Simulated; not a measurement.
Values are calculated unless marked as measured or tabulated.
No89+, 13 electrons, occupied as [Ne] 3s2 3p1.

Level of theory: Dirac Kohn-Sham, PBEsol, spin-unpolarised, spherical densities, finite nucleus; open shells are shared between the two j in proportion to 2j + 1; Fermi nuclear charge, rms radius 5.9 fm (estimated from 0.836 A^(1/3) + 0.57 fm) (a radial shooting solver on a logarithmic mesh with Libxc functionals).

Energy parts (eV):
part                       energy
total                  -678612.63
kinetic                 957103.71
electron-nucleus      -1673235.80
Hartree                  43946.74
exchange-correlation     -6427.27

Orbitals (lengths in bohr, moments of r in powers of bohr; <r^-3> diverges for s and p1/2; r(max) is where P^2 peaks):
orbital,occ.,eigenvalue (eV),r(max),<r^4>,<r^-3>
1s1/2,2,-158958.8,0.006636,1.105e-07,-
2s1/2,2,-38132.38,0.04092,0.00001346,-
2p1/2,2,-37385.54,0.02811,7.326e-06,-
2p3/2,4,-30739.29,0.03827,0.00001650,53370
3s1/2,2,-15402.81,0.1122,0.0003779,-
3p1/2,0.333333,-15132.84,0.1024,0.0003010,-
3p3/2,0.666667,-13290.46,0.1200,0.0005102,16610
3d3/2,0,-12976.42,0.08985,0.0002828,3084
3d5/2,0,-12596.83,0.09437,0.0003271,2220
4s1/2,0,-8176.565,0.2247,0.004276,-
4p1/2,0,-8063.450,0.2165,0.003842,-
4p3/2,0,-7322.567,0.2417,0.005665,7004
4f5/2,0,-6957.881,0.1710,0.002577,319.6
4f7/2,0,-6890.333,0.1739,0.002715,293.8

The highest occupied level is 3p3/2 at -13290.5 eV. For comparison, the ionisation energy in NIST's Atomic Spectra Database is 15200 eV (theoretical). In exact Kohn-Sham theory the highest level is minus the ionisation energy, but local and semilocal functionals leave it too shallow, through self-interaction and a potential that decays too fast; potentials with the right tail come closer. The density falls to 0.001 e/bohr^3 at r = 0.38 bohr. Summed over all electrons, <r^2> = 0.06972 bohr^2, which gives a Langevin (diamagnetic) susceptibility term of -0.0552 x 10^-6 cm^3/mol.

Beside tabulated values, note that spin-unpolarised runs miss the spin-polarisation part of the exchange energy of open shells.

The calculation behind this took 0.05 s (wall time) on one thread (processor not recorded).
